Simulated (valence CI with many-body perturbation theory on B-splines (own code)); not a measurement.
**E1 transitions of Fm18+**

Method: valence CI with perturbative core correlation (CI+MBPT): four valence electrons over a frozen Dirac-Fock core [Xe] 4f14 5d10, radial functions for each j: 7 s, 7 p, 7 d, 7 f, 4 g, 2 h, with the one-electron correlation potential Σ1 (screened to all orders), the two-electron term Σ2, the three-electron term Σ3, Breit, model QED; selected single and double excitations, second order for the rest, scaled by the run's own slope (own B-spline code, finite nucleus).

No measured spectrum was set against this ion. As an estimate, terms of the open shell hold to a few per cent of their energy, and close levels can change places; configurations with another count of f electrons can be misplaced by thousands of cm⁻¹.

Lines 151 to 200 of 473 in falling wavelength, among levels below 474690 cm⁻¹, chosen from the strongest by gf and those to the six lowest levels. Wavelengths and rates use the calculated energies, so an error of 2000 cm⁻¹ moves a line at 428.6 Å by 0.86 % and its rate by three times that or more. Electric multipoles are in the length gauge, E1 and E2 with the static RPA response of the core. Weak lines are less certain than strong ones. Lines between different terms over intervals too small for the method are left out, as are lines whose strength nearly cancels. Where a level lies close to another of its J and parity, the split of strength between their lines is uncertain. The highest levels of a list are the least certain.

Levels are named by their leading jj configuration (3d3/2^4 stands for four electrons in 3d with j = 3/2), which in mixed levels can hold well under half, so a name can repeat and another be missing. Letters in brackets count levels of one name in rising energy.

| λ vac (Å) | Upper | Lower | A (s⁻¹) | S (a.u.) |
| --- | --- | --- | --- | --- |
| 428.6 | (5f5/2 5f7/2 6s 6p1/2) J=2 [b] | (5f5/2 6s^2 6p1/2) J=2 | 7.72e+07 | 1.50e-02 |
| 428.5 | (5f5/2^2 5f7/2^2) J=3 [b] | (5f5/2^2 6s 6p1/2) J=4 [a] | 7.25e+07 | 1.97e-02 |
| 428.5 | (5f5/2^2 5f7/2^2) J=3 [c] | (5f5/2^2 5f7/2 6s) J=3 [c] | 1.01e+08 | 2.74e-02 |
| 428.4 | (5f5/2^2 5f7/2^2) J=2 [d] | (5f5/2^2 5f7/2 6s) J=3 [b] | 6.61e+07 | 1.28e-02 |
| 428.3 | (5f5/2 5f7/2^2 6s) J=5 [a] | (5f5/2^2 6s^2) J=4 | 7.47e+07 | 3.19e-02 |
| 427.8 | (5f5/2 5f7/2 6s 6p1/2) J=3 [a] | (5f5/2 5f7/2 6s^2) J=3 | 2.03e+08 | 5.50e-02 |
| 427.5 | (5f5/2^2 6s 6p1/2) J=1 | (5f5/2 5f7/2 6s^2) J=1 | 3.93e+08 | 4.54e-02 |
| 427.3 | (5f5/2^2 5f7/2 6s) J=3 [c] | (5f5/2^2 6s^2) J=4 | 1.18e+07 | 3.18e-03 |
| 427.0 | (5f5/2^2 5f7/2 6s) J=3 [d] | (5f5/2^2 6s^2) J=2 | 5.69e+07 | 1.53e-02 |
| 426.8 | (5f5/2 5f7/2 6s 6p1/2) J=3 [a] | (5f5/2 5f7/2 6s^2) J=4 | 2.04e+08 | 5.49e-02 |
| 426.4 | (5f5/2^2 5f7/2 6s) J=1 [c] | (5f5/2^2 6s^2) J=2 | 2.80e+08 | 3.22e-02 |
| 426.0 | (5f5/2 5f7/2^2 6s) J=2 [a] | (5f5/2^2 6s^2) J=2 | 6.16e+07 | 1.18e-02 |
| 425.1 | (5f5/2 5f7/2 6s 6p1/2) J=1 [a] | (5f5/2 5f7/2 6s^2) J=2 | 3.93e+08 | 4.47e-02 |
| 423.8 | (5f7/2^3 6s) J=1 | (5f5/2 5f7/2 6s^2) J=1 | 2.31e+08 | 2.60e-02 |
| 423.6 | (5f5/2^2 5f7/2^2) J=4 [d] | (5f5/2^2 5f7/2 6s) J=3 [c] | 7.48e+07 | 2.53e-02 |
| 423.5 | (5f5/2 5f7/2 6s 6p1/2) J=2 [a] | (5f5/2 5f7/2 6s^2) J=1 | 1.62e+08 | 3.03e-02 |
| 423.3 | (5f5/2 5f7/2^2 6s) J=1 [d] | (5f5/2^2 6s^2) J=0 | 1.06e+08 | 1.19e-02 |
| 423.0 | (5f5/2^3 5f7/2) J=6 [b] | (5f5/2^2 5f7/2 6s) J=5 [b] | 2.27e+08 | 1.10e-01 |
| 422.9 | (5f5/2 5f7/2 6s 6p1/2) J=4 [a] | (5f5/2 5f7/2 6s^2) J=5 | 2.13e+08 | 7.16e-02 |
| 422.7 | (5f7/2^3 6s) J=4 [b] | (5f7/2 6s^2 6p1/2) J=3 | 1.78e+08 | 5.97e-02 |
| 422.7 | (5f5/2 5f7/2^2 6s) J=4 [c] | (5f5/2 5f7/2 6s^2) J=3 | 8.61e+06 | 2.89e-03 |
| 422.1 | (5f5/2 5f7/2 6s 6p1/2) J=3 [b] | (5f5/2 5f7/2 6s^2) J=2 | 6.38e+07 | 1.66e-02 |
| 422.0 | (5f7/2^3 6s) J=3 [b] | (5f7/2 6s^2 6p1/2) J=4 | 1.17e+08 | 3.05e-02 |
| 421.7 | (5f7/2^3 6s) J=3 [a] | (5f5/2 6s^2 6p1/2) J=3 | 5.05e+07 | 1.31e-02 |
| 421.7 | (5f5/2 5f7/2^2 6s) J=4 [c] | (5f5/2 5f7/2 6s^2) J=4 | 5.35e+07 | 1.78e-02 |
| 421.2 | (5f7/2^2 6s 6p1/2) J=2 [a] | (5f7/2^2 6s^2) J=2 | 3.40e+08 | 6.26e-02 |
| 419.2 | (5f5/2 5f7/2^2 6s) J=5 [e] | (5f5/2 5f7/2 6s^2) J=5 | 4.23e+06 | 1.69e-03 |
| 419.0 | (5f5/2^2 5f7/2 6p1/2) J=5 | (5f5/2^2 5f7/2 6s) J=4 [b] | 1.36e+08 | 5.45e-02 |
| 418.8 | (5f5/2 5f7/2^2 6s) J=2 [c] | (5f5/2 5f7/2 6s^2) J=3 | 3.22e+08 | 5.84e-02 |
| 418.7 | (5f5/2^2 5f7/2^2) J=5 [a] | (5f5/2^2 5f7/2 6s) J=4 [a] | 3.07e+07 | 1.22e-02 |
| 418.1 | (5f7/2^3 6s) J=7 | (5f5/2 5f7/2 6s^2) J=6 | 2.68e+07 | 1.45e-02 |
| 418.0 | (5f7/2^2 6s 6p1/2) J=4 [a] | (5f7/2^2 6s^2) J=4 | 3.05e+08 | 9.90e-02 |
| 417.9 | (5f5/2^2 5f7/2^2) J=3 [c] | (5f5/2^2 5f7/2 6s) J=2 [b] | 7.70e+07 | 1.94e-02 |
| 417.9 | (5f7/2^3 6s) J=2 | (5f5/2 5f7/2 6s^2) J=2 | 6.86e+07 | 1.24e-02 |
| 417.9 | (5f5/2^3 6p1/2) J=1 | (5f5/2^2 5f7/2 6s) J=2 [b] | 2.34e+08 | 2.53e-02 |
| 417.7 | (5f5/2^2 5f7/2^2) J=3 [a] | (5f5/2^3 6s) J=3 | 1.02e+08 | 2.56e-02 |
| 417.6 | (5f5/2^2 6s 6p1/2) J=3 [a] | (5f5/2^2 6s^2) J=2 | 3.28e+07 | 8.26e-03 |
| 416.9 | (5f5/2^2 5f7/2^2) J=5 [b] | (5f5/2^2 5f7/2 6s) J=4 [a] | 3.86e+07 | 1.52e-02 |
| 416.6 | (5f5/2 5f7/2 6s 6p1/2) J=6 [b] | (5f5/2 5f7/2 6s^2) J=6 | 3.61e+08 | 1.68e-01 |
| 416.1 | (5f5/2 6s 6p1/2^2) J=2 | (5f7/2^2 6s^2) J=2 | 7.73e+07 | 1.37e-02 |
| 416.1 | (5f5/2^2 5f7/2 6s) J=5 [c] | (5f5/2^2 6s^2) J=4 | 8.50e+08 | 3.33e-01 |
| 415.9 | (5f5/2^2 5f7/2 6p1/2) J=5 | (5f5/2^2 5f7/2 6s) J=6 [b] | 3.48e+08 | 1.36e-01 |
| 415.6 | (5f5/2 5f7/2^2 6s) J=3 [c] | (5f5/2 5f7/2 6s^2) J=3 | 4.96e+07 | 1.23e-02 |
| 415.5 | (5f5/2^2 5f7/2^2) J=4 [a] | (5f5/2^2 5f7/2 6s) J=5 [a] | 1.59e+08 | 5.07e-02 |
| 414.8 | (5f5/2^2 5f7/2^2) J=7 [b] | (5f5/2^2 5f7/2 6s) J=6 [b] | 1.18e+08 | 6.24e-02 |
| 414.6 | (5f5/2 5f7/2^2 6s) J=3 [a] | (5f5/2^2 6s^2) J=2 | 4.18e+08 | 1.03e-01 |
| 414.3 | (5f5/2^2 5f7/2^2) J=3 [d] | (5f5/2^2 5f7/2 6s) J=3 [b] | 7.71e+07 | 1.89e-02 |
| 413.7 | (5f5/2^2 5f7/2 6p1/2) J=6 | (5f5/2^2 5f7/2 6s) J=5 [b] | 3.47e+08 | 1.58e-01 |
| 413.3 | (5f5/2 5f7/2^2 6s) J=4 [e] | (5f7/2^2 6s^2) J=4 | 2.20e+08 | 6.90e-02 |
| 413.1 | (5f7/2^3 6s) J=3 [b] | (5f7/2 6s^2 6p1/2) J=3 | 5.28e+07 | 1.29e-02 |

Time and hardware: the calculation behind this took 7.6 min on one thread of Intel Xeon at 2.3 GHz. The host was shared, so the time is rough.
